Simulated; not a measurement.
The numbers below are computed, except where a source is named.
Ds, configuration [Rn] 5f14 6d9 7s1 (a chosen configuration; the ground configuration is not known).

Level of theory: Dirac Kohn-Sham, BLYP, spin-unpolarised, spherical densities, finite nucleus; open shells fill j = l - 1/2 first; Fermi nuclear charge, rms radius 6.05 fm (estimated from 0.836 A^(1/3) + 0.57 fm) (a radial shooting solver on a logarithmic mesh with Libxc functionals).

Energy parts (hartree):
part                        energy
total                  -45063.6703
kinetic                 63032.2166
electron-nucleus      -123606.7220
Hartree                 16190.1740
exchange-correlation     -679.3390

Orbitals (lengths in bohr, moments of r in powers of bohr; <r^-3> diverges for s and p1/2; r(max) is where P^2 peaks):
\begin{tabular}{lrrrr}
orbital & occ. & eigenvalue (hartree) & <r^-3> & r(max) \\ \hline
1s1/2 & 2 & -6695.864 & - & 0.005544 \\
2s1/2 & 2 & -1348.035 & - & 0.03588 \\
2p1/2 & 2 & -1312.902 & - & 0.02367 \\
2p3/2 & 4 & -953.2581 & 69100 & 0.03533 \\
3s1/2 & 2 & -358.9787 & - & 0.1030 \\
3p1/2 & 2 & -341.7180 & - & 0.09383 \\
3p3/2 & 4 & -255.1564 & 18610 & 0.1165 \\
3d3/2 & 4 & -227.8974 & 3369 & 0.08816 \\
3d5/2 & 6 & -212.7589 & 2277 & 0.09374 \\
4s1/2 & 2 & -101.1540 & - & 0.2282 \\
4p1/2 & 2 & -92.73284 & - & 0.2225 \\
4p3/2 & 4 & -68.26605 & 5406 & 0.2640 \\
4d3/2 & 4 & -55.09058 & 953.8 & 0.2501 \\
4d5/2 & 6 & -51.06081 & 621.9 & 0.2609 \\
4f5/2 & 6 & -33.74626 & 168.1 & 0.2138 \\
4f7/2 & 8 & -32.57017 & 152.8 & 0.2184 \\
5s1/2 & 2 & -25.50187 & - & 0.4560 \\
5p1/2 & 2 & -21.77679 & - & 0.4607 \\
5p3/2 & 4 & -14.88330 & 1515 & 0.5397 \\
5d3/2 & 4 & -9.44182 & 239.3 & 0.5597 \\
5d5/2 & 6 & -8.45559 & 152.6 & 0.5824 \\
5f5/2 & 6 & -2.11407 & 29.23 & 0.6348 \\
5f7/2 & 8 & -1.91718 & 26.00 & 0.6479 \\
6s1/2 & 2 & -4.29202 & - & 0.9143 \\
6p1/2 & 2 & -2.99781 & - & 0.9642 \\
6p3/2 & 4 & -1.65633 & 271.5 & 1.165 \\
6d3/2 & 4 & -0.26061 & 22.91 & 1.444 \\
6d5/2 & 5 & -0.17269 & 12.79 & 1.545 \\
7s1/2 & 1 & -0.29067 & - & 2.234 \\
\end{tabular}

The highest occupied level is 6d5/2 at -4.699 eV. The electron density at the nucleus is 2.918e+07 e/bohr^3.

Cost: the run behind this took 4.1 s on one thread (processor not recorded).
